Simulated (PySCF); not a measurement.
These 2 structures share the formula C3H5BrSi. Method: PBE0-D3(BJ)/def2-SVP geometry optimisation, gas phase in PySCF 2.14.0. Energies are electronic, without zero-point or thermal terms, for one conformer each. No frequencies were run at this level. Point groups hold within 0.08 Å.

**Question.** Order them by energy at this level, lowest first, and give relative energies in kJ/mol.
A. `CC#C[SiH2]Br`
B. `C#C[Si@@H](C)Br`

**Answer.** B (0.0), A (9.4).

Neighbours under 10 kJ/mol apart (C#C[Si@@H](C)Br and CC#C[SiH2]Br) can change places with a better method, another conformer or zero-point energy.

```json
{"SMILES": "C#C[Si@@H](C)Br", "E (Eh)": "-2979.92607", "E rel (kJ/mol)": "0.0", "dipole (D)": "2.05", "point group": "C1", "A, B, C (MHz)": "3543, 1497, 1130"}
{"SMILES": "CC#C[SiH2]Br", "E (Eh)": "-2979.92250", "E rel (kJ/mol)": "9.4", "dipole (D)": "2.85", "point group": "–", "A, B, C (MHz)": "6690, 867.5, 778.8"}
```

**Question.** How do the relative energies change in single points at B3LYP/pcSseg-2 (no added dispersion term) on the same geometries?

**Answer.** 
| SMILES | PBE0-D3(BJ)/def2-SVP (kJ/mol) | B3LYP/pcSseg-2 (kJ/mol) | shift |
| --- | --- | --- | --- |
| C#C[Si@@H](C)Br | 0.0 | 0.0 | 0.0 |
| CC#C[SiH2]Br | 9.4 | 13.7 | +4.3 |

Each column counts from its own lowest isomer. The order is unchanged; the largest shift is 4.3 kJ/mol.

**Question.** As an exercise, what shares would exp(−E/RT) give at 298.15 K from these electronic energies alone (no entropy, no degeneracies)?

**Answer.** RT = 2.479 kJ/mol: C#C[Si@@H](C)Br 97.8 %, CC#C[SiH2]Br 2.2 %.

Wall time of the runs with 10 atoms in the input: B3LYP/pcSseg-2 NMR shielding (2 runs), 32 to 41 s each; PBE0-D3(BJ)/def2-SVP geometry optimisation (2 runs), 54 to 59 s each. They ran on one thread of Arm Neoverse V1 (where recorded). This isn't a like-for-like benchmark. Some hosts were shared with other jobs.
